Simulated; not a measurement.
The numbers below are computed, except where a source is named.
Species: Cm II. Configuration: [Rn] 5f7 7s2.

Level of theory: scalar-relativistic Kohn-Sham, Slater X-alpha with alpha = 0.875, spin-polarised, spherical densities, finite nucleus; open shells are filled with parallel spins first (spin-orbit coupling, left out, can overturn this in heavy ions); Fermi nuclear charge, rms radius 5.8153 fm (a radial shooting solver on a logarithmic mesh with Libxc functionals).

Energy parts (eV):
| part | energy |
|---|---|
| total | -852451.24 |
| kinetic | 1019916.22 |
| electron-nucleus | -2170191.55 |
| Hartree | 315211.91 |
| exchange | -17387.81 |

Orbitals (lengths in bohr, moments of r in powers of bohr):
orbital  occ.  eigenvalue (eV)       <r^4>
1s up       1        -128968.5   1.554e-07
1s down     1        -128968.5   1.554e-07
2s up       1        -24582.36  0.00002076
2s down     1        -24582.30  0.00002076
2p up       3        -20140.72  0.00001970
2p down     3        -20140.67  0.00001970
3s up       1        -6318.065   0.0007282
3s down     1        -6316.903   0.0007281
3p up       3        -5095.754   0.0008951
3p down     3        -5094.547   0.0008949
3d up       5        -4100.804   0.0006933
3d down     5        -4099.830   0.0006930
4s up       1        -1665.950     0.01432
4s down     1        -1665.095     0.01432
4p up       3        -1266.137     0.02024
4p down     3        -1265.335     0.02021
4d up       5        -886.9368     0.02497
4d down     5        -886.0470     0.02489
4f up       7        -493.7284     0.02651
4f down     7        -492.4848     0.02633
5s up       1        -390.3106      0.2430
5s down     1        -386.2119      0.2395
5p up       3        -263.6570      0.4037
5p down     3        -258.5292      0.3973
5d up       5        -136.4435      0.7848
5d down     5        -130.4289      0.7770
5f up       7         -20.2438       5.130
5f down     0         -14.2624       7.284
6s up       1         -68.9523       5.409
6s down     1         -63.2552       5.830
6p up       3         -37.6057       13.00
6p down     3         -33.3793       15.12
7s up       1         -11.4811       216.2
7s down     1         -10.7738       257.1

The highest occupied level is 7s down at -10.774 eV. The configuration is held as typed, so some empty levels lie below it. The density falls to 0.001 e/bohr^3 at r = 4.72 bohr. Summed over all electrons, <r^2> = 74.58 bohr^2, which gives a Langevin (diamagnetic) susceptibility term of -59.1 x 10^-6 cm^3/mol. The spin density at the nucleus is 1.6 e/bohr^3 (1s 0.2, 2s -6.0, 3s -27.4, 4s 19.0, 5s -119.6, 6s 99.4, 7s 36.1). For comparison, the ionisation energy in NIST's Atomic Spectra Database is 12.4 eV (semi-empirical). In exact Kohn-Sham theory the highest level is minus the ionisation energy, but local and semilocal functionals leave it too shallow, through self-interaction and a potential that decays too fast; potentials with the right tail come closer.

The calculation behind this needed 0.35 s on one thread (processor not recorded).
